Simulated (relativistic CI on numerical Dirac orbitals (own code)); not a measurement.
Inner-shell lines of Th LXV

Method of calculation: Dirac-Coulomb-Breit CI, separate exchange-only KLI orbitals for each configuration, model QED, valence Slater integrals scaled by 0.9 (own radial code, finite nucleus).

Configurations in the expansion (outside the closed core 1s2 2s2 3s2 3p6): 2p⁶3d⁸, 2p⁵3d⁹, 2p⁵3d⁸4s, 2p⁵3d⁸4d. Levels of other configurations are missing.

The table holds the strongest lines. The upper levels have an inner-shell vacancy. Auger decay, open to those above the ionisation limit, is not computed, and radiative decays to configurations outside the model are missing too. Absolute energies can be off by a few tenths of a per cent, and at this charge the scaling can make term splittings too narrow, so close lines can change order. LS names give the leading component, which can be well under half, for lower levels too. Brackets number the levels in order of energy.

| λ (Å) | Upper | Lower | A (s⁻¹) | gA (s⁻¹) |
| --- | --- | --- | --- | --- |
| 0.938825 | 2p⁵3d⁹ ¹D°2 [11] | 2p⁶3d⁸ ¹D2 [2] | 2.93e+15 | 1.46e+16 |
| 0.938778 | 2p⁵3d⁹ ³F°4 [10] | 2p⁶3d⁸ ³F4 [1] | 1.28e+15 | 1.15e+16 |
| 0.937975 | 2p⁵3d⁹ ³F°3 [15] | 2p⁶3d⁸ ¹G4 [6] | 3.22e+15 | 2.25e+16 |
| 0.937392 | 2p⁵3d⁹ ³P°1 [16] | 2p⁶3d⁸ ³P2 [5] | 2.69e+15 | 8.08e+15 |
| 0.937363 | 2p⁵3d⁹ ³D°2 [14] | 2p⁶3d⁸ ³F3 [4] | 2.81e+15 | 1.40e+16 |
| 0.937116 | 2p⁵3d⁹ ³D°3 [12] | 2p⁶3d⁸ ³F4 [1] | 4.66e+15 | 3.26e+16 |
| 0.936821 | 2p⁵3d⁹ ¹P°1 [13] | 2p⁶3d⁸ ¹D2 [2] | 2.32e+15 | 6.97e+15 |
| 0.753257 | 2p⁵3d⁹ ³F°3 [140] | 2p⁶3d⁸ ¹G4 [6] | 2.28e+15 | 1.59e+16 |
| 0.752025 | 2p⁵3d⁹ ³D°1 [277] | 2p⁶3d⁸ ³F2 [8] | 2.68e+15 | 8.05e+15 |
| 0.745049 | 2p⁵3d⁸4d ¹F°3 [269] | 2p⁶3d⁸ ¹G4 [6] | 1.03e+15 | 7.19e+15 |
| 0.744875 | 2p⁵3d⁸4d ¹H°5 [274] | 2p⁶3d⁸ ¹G4 [6] | 6.95e+14 | 7.64e+15 |
| 0.744788 | 2p⁵3d⁸4d ¹G°4 [275] | 2p⁶3d⁸ ¹G4 [6] | 9.99e+14 | 8.99e+15 |
| 0.744588 | 2p⁵3d⁸4d ³G°5 [143] | 2p⁶3d⁸ ³F4 [1] | 7.19e+14 | 7.91e+15 |
| 0.744504 | 2p⁵3d⁸4d ³G°3 [326] | 2p⁶3d⁸ ³F2 [8] | 1.49e+15 | 1.04e+16 |
| 0.744503 | 2p⁵3d⁸4d ³F°2 [327] | 2p⁶3d⁸ ³F2 [8] | 1.84e+15 | 9.19e+15 |
| 0.620288 | 2p⁵3d⁸4d ³D°3 [369] | 2p⁶3d⁸ ³F4 [1] | 9.74e+14 | 6.82e+15 |
| 0.620231 | 2p⁵3d⁸4d ³G°5 [370] | 2p⁶3d⁸ ³F4 [1] | 8.71e+14 | 9.58e+15 |
| 0.620207 | 2p⁵3d⁸4d ³D°3 [378] | 2p⁶3d⁸ ¹D2 [2] | 1.06e+15 | 7.39e+15 |
| 0.620207 | 2p⁵3d⁸4d ³F°4 [371] | 2p⁶3d⁸ ³F4 [1] | 9.86e+14 | 8.87e+15 |
| 0.619996 | 2p⁵3d⁸4d ³I°5 [428] | 2p⁶3d⁸ ¹G4 [6] | 8.06e+14 | 8.87e+15 |

Run time: the calculation behind this needed 1.1 s of wall time on one thread (processor not recorded).
